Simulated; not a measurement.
Reactions of C₂H₇ClGeO₂ (`C[O][GeH]([Cl])[O]C`).

Gas-phase electronic energies from the program, PBE0-D4/def2-TZVP geometries. CBS: MP2 limit from def2 TZ/QZ plus the TZ coupled-cluster correction, frozen cores. This one scheme is used for every species. DFT in def2-TZVPP. For Br, Ge, Sc, Se outer-core shells are correlated without core-valence functions, which leaves a few kJ/mol of doubt a bond. Scalar relativity is left out up to krypton. Each species was taken in one conformer, which may not be the lowest.

| reaction | PBE0-D4 (kcal/mol) | CCSD(T)/CBS(def2) (kcal/mol) |
| --- | --- | --- |
| `C[O][GeH]([Cl])[O]C` + `CBCN` → `CB(C)CN` + `C[O][GeH]([OH])[Cl]` | -25.7 | -25.5 |
| `C[O][GeH]([Cl])[O]C` + H–F → `C[O][GeH]([F])[O]C` + HCl | 3.5 | 2.8 |
| `C[O][GeH]([Cl])[O]C` + `C=CBr` → `C[O][GeH2][Cl]` + `C=C(Br)OC` | 22.5 | 25.9 |
| `C[O][GeH]([Cl])[O]C` → `C[O][Ge][O]C` + HCl | 29.6 | 27.9 |
| `C[O][GeH]([Cl])[O]C` + `[OH][Sc]([Cl])[Cl]` → `C[O][GeH]([OH])[Cl]` + `C[O][Sc]([Cl])[Cl]` | -2.7 | -2.4 |
| `C[O][GeH]([Cl])[O]C` + H₂ → `C[O][GeH2][Cl]` + CH₃OH | 7.4 | 9.3 |
| `C[O][GeH]([Cl])[O]C` + `N[SiH](O)S` → `C[O][GeH]([NH2])[Cl]` + `CO[SiH](O)S` | -3.7 | -3.9 |
| `C[O][GeH]([Cl])[O]C` + H₂O → `C[O][GeH]([OH])[O]C` + HCl | 10.7 | 9.6 |
| `C[O][GeH]([Cl])[O]C` + ethanol → `CC[O][GeH]([O]C)[O]C` + HCl | 11.3 | 8.9 |
| `C[O][GeH]([Cl])[O]C` + H₂Se → `C[O][GeH]([Cl])[SeH]` + CH₃OH | -6.6 | -4.5 |

Largest T1 diagnostic: 0.015, for `C[O][Ge][O]C`.

Wall-clock times of runs on species here (2 to 20 atoms): PBE0-D4/def2-TZVPP single point (24 runs), 0.05 to 8.5 s each on 2 to 6 threads, plus one NVIDIA H100 GPU for 4 of the runs; PBE0-D4/def2-TZVP vibrational analysis (16 runs), 0.15 s to 3.2 min each on 2 to 4 threads. They ran on various AMD EPYC, Arm Neoverse and Intel Xeon processors (where recorded). Some hosts and some GPUs were shared, so the times are rough. The program was a development build.
